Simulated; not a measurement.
All-electron atom: Mc in [Rn] 5f14 6d10 7p3 7d2 (a chosen configuration; the ground configuration is not known). All-electron calculation, scalar-relativistic Kohn-Sham, PBE, spin-polarised, spherical densities, finite nucleus; open shells are filled with parallel spins first (spin-orbit coupling, left out, can overturn this in heavy ions); Fermi nuclear charge, rms radius 6.1 fm (estimated from 0.836 A^(1/3) + 0.57 fm). Program: a radial shooting solver on a logarithmic mesh with Libxc functionals.

Unscreened Slater integrals over Kohn-Sham orbitals (hartree). They are taken over the spin-up orbitals.

integral       value
F0(7d,7d)    0.16498
F2(7d,7d)   0.085417
F4(7d,7d)   0.055880
F0(7d,7p)    0.20447
F2(7d,7p)   0.079666
G1(7d,7p)   0.067598
G3(7d,7p)   0.043017
F0(7d,6d)    0.21670
F2(7d,6d)   0.036990
F4(7d,6d)   0.014271
G0(7d,6d)  0.0062562
G2(7d,6d)  0.0082324
G4(7d,6d)  0.0069031
F0(7d,6p)    0.21987
F2(7d,6p)   0.026627
G1(7d,6p)   0.011758
G3(7d,6p)  0.0082778
F0(7p,7p)    0.32141
F2(7p,7p)    0.17711
F0(7p,6d)    0.38862
F2(7p,6d)    0.13849
G1(7p,6d)   0.059131
G3(7p,6d)   0.048790
F0(7p,6p)    0.40206
F2(7p,6p)    0.10215
G0(7p,6p)   0.015673
G2(7p,6p)   0.022118
F0(6d,6d)    0.62409
F2(6d,6d)    0.33591
F4(6d,6d)    0.22751
F0(6d,6p)    0.70298
F2(6d,6p)    0.35460
G1(6d,6p)    0.40392
G3(6d,6p)    0.25638
F0(6p,6p)    0.83570
F2(6p,6p)    0.45901

Derived for the open shells (J is the average intra-shell exchange parameter used in DFT+U). 7p: J = F2/5 = 0.03542 hartree. 7d: Racah B = F2/49 - 5 F4/441 = 0.001110 hartree, C = 35 F4/441 = 0.004435 hartree, C/B = 4.00, F4/F2 = 0.654, J = (F2 + F4)/14 = 0.01009 hartree.

The run behind this took 0.35 s of wall time on one thread (processor not recorded).
